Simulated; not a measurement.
Harmonic frequencies (cm⁻¹) at PBE0-D4/def2-TZVP from the program: 88, 198, 269, 414, 443, 544, 590, 861, 864, 903, 1098, 1116, 1177, 1330, 1478, 1625, 1677, 2634, 3518, 3611, 3748.

Each molecule was computed in one conformer, which needn't be the lowest.

Which molecule is it?
A. `N=C(N)BF`
B. `O[SiH](F)CCl`
C. `N/C=N/BF`
D. `FB1NCN1`

A.

Wall times of runs on species here: PBE0-D4/def2-TZVP vibrational analysis (4 runs), 2 to 2.6 min each. They ran on 2 to 4 threads of AMD EPYC 7B13 or Arm Neoverse V1 (where recorded). Some shared hosts; development build.
